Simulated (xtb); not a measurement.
xtb input (GFN1-xTB):

```bash
xtb mol.xyz --gfn 1 --sp --chrg 1 --uhf 1
```
mol.xyz:
```
4

Si     0.08877179    -0.47505642     0.00414295
O     -0.20624850     1.10372528    -0.00962554
H     -1.10586674    -1.33436007    -0.00895570
H      1.51304961    -0.84465226     0.02795877
```

Output:

```
-----------------------------------------------------------
     |                   =====================                   |
     |                           x T B                           |
     |                   =====================                   |
     |                         S. Grimme                         |
     |          Mulliken Center for Theoretical Chemistry        |
     |                    University of Bonn                     |
      -----------------------------------------------------------

   xtb is free software: you can redistribute it and/or modify it under
   the terms of the GNU Lesser General Public License as published by
   the Free Software Foundation, either version 3 of the License, or
   (at your option) any later version.

   xtb is distributed in the hope that it will be useful,
   but WITHOUT ANY WARRANTY; without even the implied warranty of
   MERCHANTABILITY or FITNESS FOR A PARTICULAR PURPOSE.  See the
   GNU Lesser General Public License for more details.

   Cite this work as:
   * C. Bannwarth, E. Caldeweyher, S. Ehlert, A. Hansen, P. Pracht,
     J. Seibert, S. Spicher, S. Grimme, WIREs Comput. Mol. Sci., 2020, 11,
     e01493. DOI: 10.1002/wcms.1493

   for GFN2-xTB:
   * C. Bannwarth, S. Ehlert and S. Grimme., J. Chem. Theory Comput., 2019,
     15, 1652-1671. DOI: 10.1021/acs.jctc.8b01176
   for GFN1-xTB:
   * S. Grimme, C. Bannwarth, P. Shushkov, J. Chem. Theory Comput., 2017,
     13, 1989-2009. DOI: 10.1021/acs.jctc.7b00118
   for GFN0-xTB:
   * P. Pracht, E. Caldeweyher, S. Ehlert, S. Grimme, ChemRxiv, 2019, preprint.
     DOI: 10.26434/chemrxiv.8326202.v1
   for GFN-FF:
   * S. Spicher and S. Grimme, Angew. Chem. Int. Ed., 2020, 59, 15665-15673.
     DOI: 10.1002/anie.202004239

   for ALPB and GBSA implicit solvation:
   * S. Ehlert, M. Stahn, S. Spicher, S. Grimme, J. Chem. Theory Comput.,
     2021, 17, 4250-4261. DOI: 10.1021/acs.jctc.1c00471

   for ddCOSMO and CPCM-X implicit solvation:
   * M. Stahn, S. Ehlert, S. Grimme, J. Phys. Chem. A,
     2023, XX, XXXX-XXXX. DOI: 10.1021/acs.jpca.3c04382

   for DFT-D4:
   * E. Caldeweyher, C. Bannwarth and S. Grimme, J. Chem. Phys., 2017,
     147, 034112. DOI: 10.1063/1.4993215
   * E. Caldeweyher, S. Ehlert, A. Hansen, H. Neugebauer, S. Spicher,
     C. Bannwarth and S. Grimme, J. Chem. Phys., 2019, 150, 154122.
     DOI: 10.1063/1.5090222
   * E. Caldeweyher, J.-M. Mewes, S. Ehlert and S. Grimme, Phys. Chem. Chem. Phys.
     2020, 22, 8499-8512. DOI: 10.1039/D0CP00502A

   for sTDA-xTB:
   * S. Grimme and C. Bannwarth, J. Chem. Phys., 2016, 145, 054103.
     DOI: 10.1063/1.4959605

   in the mass-spec context:
   * V. Asgeirsson, C. Bauer and S. Grimme, Chem. Sci., 2017, 8, 4879.
     DOI: 10.1039/c7sc00601b
   * J. Koopman and S. Grimme, ACS Omega 2019, 4, 12, 15120-15133.
     DOI: 10.1021/acsomega.9b02011

   for metadynamics refer to:
   * S. Grimme, J. Chem. Theory Comput., 2019, 155, 2847-2862
     DOI: 10.1021/acs.jctc.9b00143

   for SPH calculations refer to:
   * S. Spicher and S. Grimme, J. Chem. Theory Comput., 2021, 17, 1701-1714
     DOI: 10.1021/acs.jctc.0c01306

   for ONIOM refer to:
   * C. Plett, A. Katbashev, S. Ehlert, S. Grimme, M. Bursch,
     Phys. Chem. Chem. Phys., 2023, 25, 17860-17868. DOI: 10.1039/D3CP02178E

   for DIPRO refer to:
   * J. Kohn, N. Gildemeister, S. Grimme, D. Fazzi, A. Hansen,
     J. Chem. Phys., 2023, just accepted.

   for PTB refer to:
   * S. Grimme, M. Mueller, A. Hansen, J. Chem. Phys., 2023, 158, 124111.
     DOI: 10.1063/5.0137838

   with help from (in alphabetical order)
   P. Atkinson, C. Bannwarth, F. Bohle, G. Brandenburg, E. Caldeweyher
   M. Checinski, S. Dohm, S. Ehlert, S. Ehrlich, I. Gerasimov, C. Hölzer
   A. Katbashev, J. Kohn, J. Koopman, C. Lavigne, S. Lehtola, F. März, M. Müller,
   F. Musil, H. Neugebauer, J. Pisarek, C. Plett, P. Pracht, F. Pultar,
   J. Seibert, P. Shushkov, S. Spicher, M. Stahn, M. Steiner, T. Strunk,
   J. Stückrath, T. Rose, and J. Unsleber

   ID    Z sym.   atoms
    1   14 Si     1
    2    8 O      2
    3    1 H      3, 4

           -------------------------------------------------
          |                Calculation Setup                |
           -------------------------------------------------

           -------------------------------------------------
          |                 G F N 1 - x T B                 |
           -------------------------------------------------

        Reference                      10.1021/acs.jctc.7b00118
      * Hamiltonian:
        H0-scaling (s, p, d)           1.850000    2.250000    2.000000
        zeta-weighting                 0.000000
      * Dispersion:
        s8                             2.400000
        a1                             0.630000
        a2                             5.000000
        s9                             0.000000
      * Repulsion:
        kExp                           1.500000
        rExp                           1.000000
      * Coulomb:
        alpha                          2.000000
        third order                    atomic
        anisotropic                    false
      * Halogen bond correction:
        rad-scale                      1.300000
        damping                        0.440000

          ...................................................
          :                      SETUP                      :
          :.................................................:
          :  # basis functions                  18          :
          :  # atomic orbitals                  17          :
          :  # shells                            9          :
          :  # electrons                        11          :
          :  # halogen bonds                     0          :
          :  max. iterations                   250          :
          :  Hamiltonian                  GFN1-xTB          :
          :  restarted?                      false          :
          :  GBSA solvation                  false          :
          :  PC potential                    false          :
          :  electronic temp.          300.0000000     K    :
          :  accuracy                    1.0000000          :
          :  -> integral cutoff          0.2500000E+02      :
          :  -> integral neglect         0.1000000E-07      :
          :  -> SCF convergence          0.1000000E-05 Eh   :
          :  -> wf. convergence          0.2000000E-04 e    :
          :  Broyden damping             0.4000000          :
          :  net charge                          1          :
          :  unpaired electrons                  1          :
          ...................................................

 iter      E             dE          RMSdq      gap      omega  full diag
   1     -6.9011979 -0.690120E+01  0.917E+00    5.50       0.0  T
   2     -6.7349994  0.166199E+00  0.727E+00    4.11       1.0  T
   3     -6.9928702 -0.257871E+00  0.512E+00    5.82       1.0  T
   4     -7.1109038 -0.118034E+00  0.990E-01    5.82       1.0  T
   5     -7.1108148  0.889777E-04  0.102E+00    5.82       1.0  T
   6     -7.0543057  0.565091E-01  0.281E+00    5.76       1.0  T
   7     -6.9398399  0.114466E+00  0.500E+00    5.21       1.0  T
   8     -7.1100388 -0.170199E+00  0.152E+00    5.59       1.0  T
   9     -7.1078454  0.219341E-02  0.948E-01    5.79       1.0  T
  10     -7.1131934 -0.534799E-02  0.326E-01    5.81       1.0  T
  11     -7.1137088 -0.515408E-03  0.727E-02    5.80       1.0  T
  12     -7.1137010  0.779542E-05  0.553E-02    5.79       1.0  T
  13     -7.1137096 -0.860759E-05  0.249E-02    5.79       2.0  T
  14     -7.1137103 -0.709979E-06  0.445E-03    5.79      11.2  T
  15     -7.1137104 -0.862263E-07  0.124E-04    5.79     403.6  T
  16     -7.1137104  0.250367E-09  0.251E-04    5.79     199.4  T
  17     -7.1137104 -0.322935E-09  0.205E-05    5.79    2433.4  T

   *** convergence criteria satisfied after 17 iterations ***

         #    Occupation            Energy/Eh            Energy/eV
      -------------------------------------------------------------
         1        2.0000           -0.9848852             -26.8001
         2        2.0000           -0.8845441             -24.0697
         3        2.0000           -0.7744302             -21.0733
         4        2.0000           -0.7702371             -20.9592
         5        1.9715           -0.7497520             -20.4018
         6        1.0285           -0.7430477             -20.2194 (HOMO)
         7                         -0.5302607             -14.4291 (LUMO)
         8                         -0.5214580             -14.1896
         9                         -0.4430170             -12.0551
        10                         -0.4158588             -11.3161
        11                         -0.3419755              -9.3056
       ...                                ...                  ...
        17                          1.0466921              28.4819
      -------------------------------------------------------------
                  HL-Gap            0.2127870 Eh            5.7902 eV
             Fermi-level           -0.6915270 Eh          -18.8174 eV

 SCC (total)                   0 d,  0 h,  0 min,  0.003 sec
 SCC setup                      ...        0 min,  0.000 sec (  2.575%)
 Dispersion                     ...        0 min,  0.000 sec (  1.014%)
 classical contributions        ...        0 min,  0.000 sec (  0.423%)
 integral evaluation            ...        0 min,  0.001 sec ( 20.863%)
 iterations                     ...        0 min,  0.001 sec ( 45.531%)
 molecular gradient             ...        0 min,  0.001 sec ( 26.983%)
 printout                       ...        0 min,  0.000 sec (  2.309%)

         :::::::::::::::::::::::::::::::::::::::::::::::::::::
         ::                     SUMMARY                     ::
         :::::::::::::::::::::::::::::::::::::::::::::::::::::
         :: total energy              -7.078203834033 Eh    ::
         :: gradient norm              0.135868870951 Eh/a0 ::
         :: HOMO-LUMO gap              5.790228697317 eV    ::
         ::.................................................::
         :: SCC energy                -7.113710400928 Eh    ::
         :: -> electrostatic           0.148870100531 Eh    ::
         :: repulsion energy           0.036138194740 Eh    ::
         :: dispersion energy         -0.000631627845 Eh    ::
         :: halogen bond corr.         0.000000000000 Eh    ::
         :: add. restraining           0.000000000000 Eh    ::
         :: total charge               1.000000000013 e     ::
         :::::::::::::::::::::::::::::::::::::::::::::::::::::

           -------------------------------------------------
          |                Property Printout                |
           -------------------------------------------------

    * Orbital Energies and Occupations

         #    Occupation            Energy/Eh            Energy/eV
      -------------------------------------------------------------
         1        2.0000           -0.9848852             -26.8001
         2        2.0000           -0.8845441             -24.0697
         3        2.0000           -0.7744302             -21.0733
         4        2.0000           -0.7702371             -20.9592
         5        1.9715           -0.7497520             -20.4018
         6        1.0285           -0.7430477             -20.2194 (HOMO)
         7                         -0.5302607             -14.4291 (LUMO)
         8                         -0.5214580             -14.1896
         9                         -0.4430170             -12.0551
        10                         -0.4158588             -11.3161
        11                         -0.3419755              -9.3056
        12                         -0.3115363              -8.4773
Note: The following floating-point exceptions are signalling: IEEE_DENORMAL
normal termination of xtb
        13                         -0.2723849              -7.4120
        14                         -0.2334765              -6.3532
        15                          0.3483840               9.4800
        16                          0.8160078              22.2047
        17                          1.0466921              28.4819
      -------------------------------------------------------------
                  HL-Gap            0.2127870 Eh            5.7902 eV
             Fermi-level           -0.6915270 Eh          -18.8174 eV

  Mulliken/CM5 charges         n(s)   n(p)   n(d)
     1Si    0.75799  0.59544   1.354  1.118  0.770
     2O    -0.30556 -0.31321   1.674  4.631  0.000
     3H     0.27379  0.35888   0.726  0.000  0.000
     4H     0.27379  0.35888   0.726  0.000  0.000

Wiberg/Mayer (AO) data.
largest (>0.10) Wiberg bond orders for each atom

 ---------------------------------------------------------------------------
     #   Z sym  total        # sym  WBO       # sym  WBO       # sym  WBO
 ---------------------------------------------------------------------------
     1  14 Si   3.636 --     2 O    2.285     3 H    0.675     4 H    0.675
     2   8 O    2.471 --     1 Si   2.285
     3   1 H    0.836 --     1 Si   0.675
     4   1 H    0.836 --     1 Si   0.675
 ---------------------------------------------------------------------------

Topologies differ in total number of bonds
Writing topology from bond orders to xtbtopo.mol

 dipole moment from electron density (au)
     X       Y       Z
   0.7011  -3.7517   0.0327  total (Debye):    9.701

           -------------------------------------------------
          | TOTAL ENERGY               -7.078203834033 Eh   |
          | GRADIENT NORM               0.135868870951 Eh/α |
          | HOMO-LUMO GAP               5.790228697317 eV   |
           -------------------------------------------------

------------------------------------------------------------------------
------------------------------------------------------------------------
 total:
 SCF:
```
